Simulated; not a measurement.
Exchange energies: the exact (Fock) value of the Kohn-Sham orbitals and density-functional approximations, as 100 (|E| - |E exact|)/|E exact|, negative where the magnitude is too small. Species: Ac2+ [Rn] 7s1; C4+ [He]; Cl2+ [Ne] 3s2 3p3. All-electron calculation, non-relativistic Kohn-Sham, r2SCAN, spin-polarised, spherical densities, point nucleus; meta-GGA in the generalised Kohn-Sham scheme. Program: a radial shooting solver on a logarithmic mesh with Libxc functionals. Every spin shell is full or empty, so the densities are truly spherical. Functionals are evaluated on that one density, not self-consistently.

| functional | Ac2+ | C4+ | Cl2+ |
|---|---|---|---|
| exact (hartree) | -408.098 | -3.52318 | -26.9150 |
| LDA | -3.68 | -14.11 | -7.91 |
| B88 | +0.01 | -0.62 | -0.05 |
| PBEsol | -1.77 | -6.13 | -3.50 |
| revPBE | -0.31 | -0.35 | -0.17 |
| RPBE | -0.28 | -0.13 | -0.03 |
| OPTX | +1.95 | -0.42 | +0.05 |
| SOGGA | -1.78 | -6.35 | -3.54 |
| B86b | -0.06 | -0.86 | +0.03 |
| APBE | +0.18 | -0.26 | +0.54 |
| revTPSS | -0.94 | +0.11 | -0.51 |
| r2SCAN | -0.24 | +0.14 | 0.00 |
| Tao-Mo | -0.88 | +0.19 | -0.19 |
| MVS | +0.03 | +0.15 | -0.22 |

Cost: 3 timed runs behind this took 0.17 to 0.64 s of wall time each, on one thread (processor not recorded).
